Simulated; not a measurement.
`C[C](=N)[AlH2]` + `NC(O)=S` → `NC(=S)[O][AlH2]` + `CC=N`  (ligand exchange at the Al–C bond)

Calculated with an electronic-structure code (gas phase, PBE0-D4/def2-TZVP geometries, no zero-point term in ΔE). CCSD(T)/CBS is the MP2 limit (def2-TZVPP, def2-QZVPP) plus CCSD(T) − MP2 in def2-TZVPP, frozen cores. Functionals use def2-TZVPP. B3LYP here is the variant with VWN-RPA as its local correlation; programs differ in this. Each species was taken in one conformer, which may not be the lowest.

Is it downhill or uphill in electronic energy at CCSD(T)/CBS, and by how much? (Best estimate.)

The program gave: Downhill: ΔE = -121.4 kJ/mol.

What do these levels give: PBE-D4, r2SCAN-D4, PBE0-D4, B3LYP-D4, ωB97M-V, PBE0, HF/def2-TZVPP, SCS-MP2/def2-TZVPP, MP2/def2-QZVPP, SCS-MP2/def2-QZVPP, HF/CBS(def2), MP2/CBS(def2)? (Best estimate.)

The calculation gave: PBE-D4 -109.2, r2SCAN-D4 -120.5, PBE0-D4 -113.7, B3LYP-D4 -124.3, ωB97M-V -117.8, PBE0 -113.3, HF/def2-TZVPP -135.8, SCS-MP2/def2-TZVPP -124.7, MP2/def2-QZVPP -123.0, SCS-MP2/def2-QZVPP -125.2, HF/CBS(def2) -138.0, MP2/CBS(def2) -122.3 kJ/mol.

Largest T1 diagnostic among the species: 0.017.

From PBE to PBE0 (25 % exact exchange), in def2-TZVPP and without D4, ΔE moves by −4.4 kJ/mol. In def2-TZVPP, CCSD(T) changes the Hartree–Fock value by +14.4 kJ/mol (the triples alone add +2.8 kJ/mol) and MP2 changes it by +13.5 kJ/mol.

Wall times of runs on species here (7 to 10 atoms): PBE-D4/def2-TZVPP single point (4 runs), 1.1 to 3.2 s each on 2 to 4 threads; PBE0-D4/def2-TZVP vibrational analysis (3 runs), 29 s to 2.7 min each on 2 threads. They ran on Arm Neoverse V1 or Arm Neoverse V2 (where recorded). Some hosts were shared, so the times are rough. The program was a development build.
